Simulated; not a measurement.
Nb(NEt)F3 (C₂H₅F₃NNb). The state is a triplet with charge 0. Geometry PBE-D4/def2-SVP; atoms count from 1.

```xyz
12

Nb   -0.071    1.835    1.155
N    -0.756    0.110    0.545
C    -0.652   -1.046   -0.236
C     0.604   -1.216   -1.095
H    -0.805   -1.928    0.446
H    -1.585   -1.099   -0.864
H     0.565   -2.163   -1.670
H     0.703   -0.376   -1.813
H     1.512   -1.232   -0.460
F    -1.320    2.882    0.213
F     1.425    2.968    0.888
F     0.380    1.264    2.891
```

In the def2 sets Nb takes a core potential; there is no spin–orbit coupling. At PBE0-D4/def2-TZVP a singlet of charge 0 lies 2.76 eV below the triplet, each at its own geometry.

Estimate the Mulliken populations from the PBE0/def2-TZVP orbitals of the program.


```tsv
atom	charge (e)	spin (α − β)	d electrons
Nb1	1.57	1.03	2.75
N2	-0.42	0.82	–
C3	-0.12	-0.05	–
C4	-0.37	0.00	–
H5	0.16	0.07	–
H6	0.16	0.07	–
H7	0.13	0.00	–
H8	0.13	0.00	–
H9	0.13	0.00	–
F10	-0.45	0.02	–
F11	-0.47	0.01	–
F12	-0.45	0.02	–
```
Mulliken values depend strongly on the basis.

Where does the spin sit?

Summed by element: Nb 1.03, N 0.82, C -0.05, H 0.14, F 0.05, of 2 unpaired in all. Largest on single atoms: Nb1 1.03, N2 0.82, H6 0.07.

And the Mayer bond orders between heavy atoms (over 0.3)?

Nb1–N2 1.11 (1.95 Å); Nb1–F10 0.91 (1.88 Å); Nb1–F11 0.85 (1.90 Å); Nb1–F12 0.91 (1.88 Å); N2–C3 1.08 (1.40 Å); C3–C4 1.00 (1.53 Å).
